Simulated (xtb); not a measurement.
Intended: C5H7 (SMILES [CH-]1CC12CC2), charge -1, singlet, at a GFN2-xTB geometry, GFN2-xTB in xtb.

Here is a job for xtb.
```
$ xtb mol.xyz --gfn 2 --chrg -1 --uhf 0 --json

# file mol.xyz
13

C    -0.01580959    0.12662739    0.05851922
C    -0.09445740    0.80972329    1.36708915
C    -0.02035734   -0.71718537    1.28371884
C     0.75342229   -0.00950193   -1.22011613
C    -0.76468125    0.03212295   -1.22208507
H     0.90969779    1.23461570    1.64734522
H    -0.92247932   -1.29616663    1.51082773
H    -0.92247932   -1.29616663    1.51082773
H     0.88562822   -1.31644128    1.47810417
H     1.22867314   -0.95378861   -1.48683724
H     1.28263636    0.84950132   -1.62856106
H    -1.29088796   -0.88511873   -1.48542912
H    -1.24196831    0.91668013   -1.63820589
```

The log (banner, timings and long lists left out):

```
   ID    Z sym.   atoms
    1    6 C      1-5
    2    1 H      6-13

           -------------------------------------------------
          |                Calculation Setup                |
           -------------------------------------------------

########################################################################
[ERROR] Program stopped due to fatal error
-3- Some atoms in the start geometry are *very* close
-2- XTB REFUSES TO CONTINUE WITH THIS CALCULATION!
-1- Found *very* short distance of  0.000E+00 for H7-H8
########################################################################
```

Task: Find the mistake and give the fix.

Result: The line of atom 7 was pasted twice. The program stops before any SCF cycle: `-1- Found *very* short distance of  0.000E+00 for H7-H8`. Mend: delete the second copy.
```diff
 # file mol.xyz
-13
+12
-H    -0.92247932   -1.29616663    1.51082773
```
The mended run converges to -14.30772 Eh.
